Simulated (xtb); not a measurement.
CsF, charge +1, doublet, at a GFN2-xTB geometry (such geometries of metal compounds can be far from the true shape) (a state made from the parent by changing its charge; the spin is typed, not shown lowest), atoms displaced at random by about 0.06 Å a coordinate; GFN2-xTB in xtb 6.7.1.

Starting point, a job that works:

The xtb input:
```
$ xtb mol.xyz --gfn 2 --chrg 1 --uhf 1 --ohess --json

# file mol.xyz
2

Cs    -0.00614650    -0.01242975    -0.48948388
F      0.08030043    -0.05575716     3.06151803
```

It converges to -4.43151 Eh.

Edit:
```diff
-$ xtb mol.xyz --gfn 2 --chrg 1 --uhf 1 --ohess --json
+$ xtb mol.xyz --gfn 2 --chrg 1 --uhf 1 --ohess --optimise --json
```

### Question
Predict the outcome of the edited job.

### Answer
An option is misspelt. The program ignores the option; the run is otherwise unchanged.

Edit:
```diff
-$ xtb mol.xyz --gfn 2 --chrg 1 --uhf 1 --ohess --json
+$ xtb mol.xyz --gfn 3 --chrg 1 --uhf 1 --ohess --json
```

### Question
What does the program do after this edit?

### Answer
--gfn 3 names no method. The program accepts it and gives the same energy as the correct input, -4.43151 Eh, so here the slip does no harm.

Edit:
```diff
-$ xtb mol.xyz --gfn 2 --chrg 1 --uhf 1 --ohess --json
+$ xtb mol.xyz --gfn 2 --chrg 1 --uhf 1 --hess --json
```

### Question
What does the program do after this edit?

### Answer
--hess was run on a geometry that wasn't optimised. The program accepts it and gives the same energy as the correct input, -4.43151 Eh. The slip changes nothing here only because the bond is very soft (63 cm⁻¹) and the starting gradient, 0.0007 Eh/bohr, is already small enough that --ohess stops after one step with the atoms essentially unmoved.
